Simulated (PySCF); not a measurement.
# Finite-field polarisability of At⁻ (astatine, charge -1)

[Rn], closed-shell 1S. Calculation: PySCF 2.14, in aug-cc-pwCVTZ-DK3; the spin-free X2C one-electron Hamiltonian (Gaussian nucleus). Frozen: [Xe] 4f14 5d10. Energy changes in a uniform field (μhartree):

```
axis  F (au)        HF       MP2      CCSD   CCSD(T)
   x  0.0017   -99.156  -105.800  -105.494  -107.217
   x  0.0034  -396.794  -423.398  -422.184  -429.083
```

Task: Derive α along x at CCSD(T) from the two fields.

Result: With ΔE = −αF²/2 − γF⁴/24, α = −(16 ΔE(F) − ΔE(2F))/(6F²) = 74.19 bohr³.

Task: And the mean polarisability at each level?

Result: HF 68.61, MP2 73.21, CCSD 72.99, CCSD(T) 74.19 bohr³.

The polarisability of an anion needs two sets of diffuse s and p functions; this basis lacks them, so these values show the method and not the converged property.
